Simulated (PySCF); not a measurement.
Species: (OMe)3Zr-O-SiH3, C3H12O4SiZr (singlet state).
Cartesian coordinates in Å at the PBE0-D3(BJ)/def2-SVP level; atoms count from 1:
```xyz
21
C3H12O4SiZr angstrom
Zr    -0.0596    0.0028    0.0001
O     -1.1918   -1.2560    0.9174
C     -2.0426   -2.0678    1.6408
O     -0.9602    0.6595   -1.5694
C     -1.6624    1.1608   -2.6475
O      0.3706    1.4682    1.1730
C      0.6362    2.5563    1.9807
O      1.6048   -0.8913   -0.5410
Si     3.0203   -1.6319   -0.9517
H     -3.0023   -2.2130    1.1130
H     -2.2665   -1.6332    2.6320
H     -1.5958   -3.0647    1.8062
H     -2.6894    0.7543   -2.6812
H     -1.7376    2.2624   -2.5995
H     -1.1671    0.9000   -3.6000
H     -0.1234    2.6597    2.7766
H      0.6422    3.4957    1.3988
H      1.6225    2.4578    2.4691
H      3.8412   -1.9101    0.2681
H      2.7532   -2.9304   -1.6454
H      3.8210   -0.7632   -1.8698
```

The closed-shell ground state was solved at several levels (PySCF, density fitting, gas phase). Atoms past krypton carry effective core potentials; spin–orbit coupling is left out.

| level | basis functions | HOMO (eV) | LUMO (eV) | gap (eV) | dipole (D) |
| --- | --- | --- | --- | --- | --- |
| wB97X-D/pcSseg-1 (def2-TZVP on Zr) | 243 | -9.59 | 1.64 | 11.23 | 1.97 |
| PBE0/pcSseg-1 (def2-TZVP on Zr) | 243 | -7.71 | -0.01 | 7.70 | 1.98 |

(1) What might wB97X-D/def2-SVPD (306 basis functions) give for the same quantities?

(2) Over all these levels, which gives the widest orbital gap and which the narrowest?

(3) How far do the dipole and the HOMO energy spread over the levels?

## Answers

(1) HOMO -9.69 eV, LUMO 1.36 eV, gap 11.05 eV, dipole 1.85 D.

(2) wB97X-D/pcSseg-1 (def2-TZVP on Zr) (range-separated hybrid) has the widest, 11.23 eV, and PBE0/pcSseg-1 (def2-TZVP on Zr) (global hybrid, 25 % exact exchange) the narrowest, 7.70 eV. The two share the basis. From the narrowest to the widest the HOMO moves by -1.88 eV and the LUMO by +1.65 eV.

(3) The dipole runs from 1.85 to 1.98 D (mean 1.93 D) and the HOMO from -9.69 to -7.71 eV.

Wall times with 21 atoms in the input: wB97X-D/pcSseg-1 Zr:def2-TZVP NMR shielding, 92 s; PBE0/pcSseg-1 Zr:def2-TZVP NMR shielding, 1.8 min; TDDFT wB97X-D/def2-SVPD, 4.1 min. They ran on one thread of Arm Neoverse V1. The times give a sense of scale, and aren't a controlled comparison. The hosts were shared with other jobs.
